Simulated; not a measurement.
Gas-phase electronic energies from the program, PBE0-D4/def2-TZVP geometries. CCSD(T)/CBS is the MP2 limit (def2-TZVPP, def2-QZVPP) plus CCSD(T) − MP2 in def2-TZVPP, frozen cores. DFT in def2-TZVPP. HSE06 is defined as in plane-wave codes. Each species was taken in one conformer, which may not be the lowest.

`OBC(F)Cl` → `OB(Cl)CF`  (isomerisation)

`OBC(F)Cl`:

Z-matrix (Å, degrees):
```
C
B 1 1.589
Cl 1 1.786 2 105.0
F 1 1.375 2 111.4 3 -117.8
H 1 1.091 2 116.9 3 117.5
O 2 1.340 1 119.4 3 108.3
H 2 1.193 1 121.0 3 -70.8
H 6 0.965 2 112.7 1 1.7
```

`OB(Cl)CF`:

Z-matrix (Å, degrees):
```
C
F 1 1.378
B 1 1.580 2 114.3
H 1 1.099 2 108.1 3 -122.5
H 1 1.099 2 108.1 3 122.5
Cl 3 1.749 1 121.0 2 0.3
O 3 1.349 1 121.4 2 -179.8
H 7 0.961 3 114.5 1 0.1
```

| level | ΔE (kJ/mol) | difference from CCSD(T)/CBS |
| --- | --- | --- |
| PBE0-D4 | -128.4 | -1.6 |
| HSE06-D4 | -128.3 | -1.5 |
| ωB97X-V | -125.8 | 1.0 |
| r2SCAN | -128.1 | -1.3 |
| HF/def2-SVP | -142.6 | -15.8 |
| CCSD/def2-SVP | -136.2 | -9.4 |
| HF/def2-TZVPP | -134.4 | -7.6 |
| CCSD/def2-TZVPP | -129.9 | -3.1 |
| HF/def2-QZVPP | -134.2 | -7.4 |
| SCS-MP2/def2-QZVPP | -128.0 | -1.2 |
| CCSD(T)/CBS | -126.8 | 0 |

Largest T1 diagnostic among the species: 0.013.

Leaving LDA and LC-ωPBE aside and taking each functional with its dispersion term where it has one, the values, not all of them listed here, spread over 17.3 kJ/mol, from B97M-V to BLYP-D4. From BLYP to BHLYP (50 % exact exchange), in def2-TZVPP and without D4, ΔE moves by −11.1 kJ/mol. At CCSD(T), def2-SVP lies −7.3 kJ/mol from the extrapolated value and def2-TZVPP −0.8 kJ/mol.

CCSD(T)/CBS has its own doubt, a few kJ/mol and more with outer-core shells, so smaller differences from it don't rank the levels.

Wall times of runs on species here (8 atoms): BLYP-D4/def2-TZVPP single point (2 runs), 2.2 to 2.7 s each; PBE0-D4/def2-TZVPP single point (2 runs), 3 to 3.6 s each; wB97X-V/def2-TZVPP single point (2 runs), 8.5 to 10 s each; B97M-V/def2-TZVPP single point (2 runs), 10 to 12 s each; PBE0-D4/def2-TZVP relaxation (2 runs), 34 to 39 s each; PBE0-D4/def2-TZVP vibrational analysis (2 runs), 2 to 2.3 min each. They ran on 2 threads of Arm Neoverse V1 or Arm Neoverse V2. The hosts were shared, and the program was a development build.
